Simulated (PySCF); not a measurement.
Property card for `C[C@H](S)C[SiH2][SiH2][SiH2]F`

Compound: C3H13FSSi3.
SMILES with atom numbers: `[CH3:1][C@H:2]([SH:3])[CH2:4][SiH2:5][SiH2:6][SiH2:7][F:8]` (hydrogens: H9, H10, H11 on C1; H12 on C2; H13 on S3; H14, H15 on C4; H16, H17 on Si5; H18, H19 on Si6; H20, H21 on Si7)

Geometry (GFN2-xTB, Å), atoms numbered from 1 in this order:
```xyz
21
C3H13FSSi3 angstrom
C     -2.330    1.317   -0.754
C     -1.326    0.269   -0.303
S     -2.138   -1.374   -0.174
C     -0.640    0.630    1.002
Si     0.524   -0.737    1.663
Si     1.905   -1.526   -0.033
Si     2.810    0.069   -1.445
F      1.717    1.265   -1.547
H     -1.818    2.259   -0.936
H     -2.824    1.007   -1.672
H     -3.088    1.477    0.013
H     -0.582    0.116   -1.089
H     -2.960   -1.040    0.819
H     -0.075    1.550    0.840
H     -1.401    0.862    1.751
H      1.279   -0.083    2.746
H     -0.297   -1.758    2.327
H      1.208   -2.534   -0.849
H      3.028   -2.270    0.562
H      3.013   -0.269   -2.852
H      3.987    0.786   -0.964
```

Some functional groups and rings: thiol, Si–H bond and C–Si bond.

**GFN2-xTB geometry**

* Point group of the GFN2-xTB geometry: C1
* Rotational constants A, B, C of the GFN2-xTB geometry: 1.222, 0.612, 0.511 GHz

PBE0/pcSseg-1 ground state and GIAO shieldings, non-relativistic (PySCF):

- Dipole moment: 0.88 D
- HOMO energy: -6.90 eV
- LUMO energy: -1.10 eV
- HOMO–LUMO gap: 5.80 eV
- Lowest Hirshfeld atomic charge: -0.21 e on F8
- Highest Hirshfeld atomic charge: +0.34 e on Si7
- 13C chemical shifts (computed TMS as zero) by class: 43.9 (C2), 34.6 (C1), 28.6 (C4) ppm
- 1H chemical shifts (computed TMS as zero) by class: 5.91 (H20), 5.78 (H21), 4.67 (H17), 4.15 (H16), 3.65 (H18), 3.13 (H19), 2.54 (H12), 1.56 (H9/H10/H11), 1.50 (H14), 1.21 (H13), 0.98 (H15) ppm
- Isotropic shieldings of nuclei other than C and H, by class: 430 (F8), 331 (Si7), 423 (Si5), 483 (Si6), 511 (S3) ppm
- Mayer bond orders between heavy atoms: C1–C2 1.02, C2–S3 1.03, C2–C4 0.99, C4–Si5 0.90, Si5–Si6 0.88, Si6–Si7 0.88, Si7–F8 0.85

Monoisotopic mass from the formula: 184.0030 u.

In atomic units the dipole is 0.35 e·bohr (1 au = 2.5417 D). The rotational constants make it an asymmetric top with κ = (2B − A − C)/(A − C) = -0.72, nearer the prolate limit (−1). With B = h/(8π²I), that is 505.379 GHz u Å² over I, the principal moments of inertia are 413.4, 825.4 and 989.1 u Å² (most abundant isotopes).

One conformer (not necessarily the lowest) at the GFN2-xTB geometry, without solvent or vibrations. NMR classes are plain means over equivalent atoms (diastereotopic ones count apart unless rotation or inversion swaps them), as if these changed places fast; in this geometry the members of some classes differ.

Cost: the PBE0/pcSseg-1 NMR shielding run behind this (21 atoms in its input) took 3.6 min on one thread of Intel Xeon at 2.5 GHz, with a peak memory of 1.1 GiB. The host was shared with other jobs, which can slow a run.
